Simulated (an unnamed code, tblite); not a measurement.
Cost and result up the ladder for the cluster Ge5O5 (the lowest singlet isomer of a short search) (10 atoms). Total charge 0; singlet. Geometry: r2SCAN-D4/def2-SVP.

```xyz
10

Ge   -1.640    1.372   -1.001
Ge    1.464   -1.776    1.177
Ge    0.734    1.452    1.731
Ge   -1.136   -1.037    0.508
Ge    1.074   -0.246   -2.064
O    -0.762    0.837    0.915
O    -2.051   -0.442   -0.892
O     0.708   -1.159   -0.459
O     1.583   -0.139    1.913
O     0.025    1.138   -1.827
```

The unnamed code on 4 threads of Arm Neoverse V1 on a shared host; xTB runs through tblite. Times are rough, summed over both states, and most runs start from the orbitals of an earlier one. PBE0-D4/def2-SVP serves as the yardstick here, not as an exact answer. The other state is a doublet.

The xTB rows come from tblite. HOMO above LUMO, or a gap near zero within one spin, warns that the state may not be the lowest or that an electron is smeared out. The structure comes from a short search, and lower isomers may exist.

Raw xTB energies of ions are shifted by several eV.

| level | functions | vertical IE (eV) | difference from PBE0-D4/def2-SVP (eV) | remarks |
| --- | --- | --- | --- | --- |
| GFN1-xTB | 65 | 11.55 | 3.28 | – |
| PBE0-D4/def2-SVP | 230 | 8.27 | 0.00 | – |
| PBE-D4/def2-SVP | 230 | 8.04 | -0.24 | gap within one spin near zero (+1 doublet) |
| GFN2-xTB | 65 | 13.54 | 5.27 | – |

(1) Estimate how long each takes.

Results:

(1) PBE-D4/def2-SVP 24 s; PBE0-D4/def2-SVP 53 s. On shared hardware such times vary by a factor of up to 3.
